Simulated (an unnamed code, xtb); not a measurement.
One start relaxed at several levels (xtb for GFN2-xTB, else the unnamed code in def2-TZVP with def2 ECPs; the unnamed code runs restricted): Hf2O4, start arrangement: octahedron, atoms in the order O-Hf-O-Hf-O-O.

```xyz
6

O      0.4577     0.9701     1.0211
Hf    -0.0778     1.0851    -0.9960
O     -1.4005     0.2541     0.3863
Hf     0.0778    -1.0851     0.9960
O      1.4005    -0.2541    -0.3863
O     -0.4577    -0.9701    -1.0211
```
Charge 0, spin multiplicity 1.

The start has about D4h symmetry, which a relaxation tends to keep; saddle points are then followed down their imaginary modes, and whether a run stops on one can hang on numerical noise. Bonds are judged by distance (1.2 times the sum of covalent radii, 1.32 for bridging hydrogen, 1.5 where pieces are held stiffly; atoms across a flat four-ring of two O, N, S or halogen bridges, and doubly bridged s-block atoms, are not joined).

```tsv
level	first stationary point	lowering from it (kcal/mol)	final structure	point group	Hf–O bonds (Å)	lowest mode (cm⁻¹)	rough cost (core-s, shared machine)
GFN2-xTB	saddle of order 3, 244i, 242i, 242i cm⁻¹	70.6	three-dimensional, 8 bonds (1 Hf with 4 neighbours, 1 Hf with 5 neighbours, 1 O with 1 neighbour, 3 O with 2 neighbours)	C3v	1.792 to 2.294	57	-
PBE0-D3(BJ)	[?]	[?]	[?]	[?]	[?]	99	800
```

Task: Estimate the withheld PBE0-D3(BJ) entries.

Result: 
- PBE0-D3(BJ), first stationary point: saddle of order 3, 440i, 238i, 238i cm⁻¹
- PBE0-D3(BJ), lowering from it (kcal/mol): 120.8
- PBE0-D3(BJ), final structure: three-dimensional, 6 bonds (2 Hf with 3 neighbours, 2 O with 1 neighbour, 2 O with 2 neighbours)
- PBE0-D3(BJ), point group: C2v
- PBE0-D3(BJ), Hf–O bonds (Å): 1.768 to 1.978

Spin–orbit coupling is left out, which matters for heavy atoms. The multiplicity was held at 1; other spin states were not compared, and one may lie lower.
GFN2-xTB: Another start of this set ends 2.95 kcal/mol lower at this level (three-dimensional, 6 bonds (2 Hf with 3 neighbours, 2 O with 1 neighbour, 2 O with 2 neighbours); C2h).
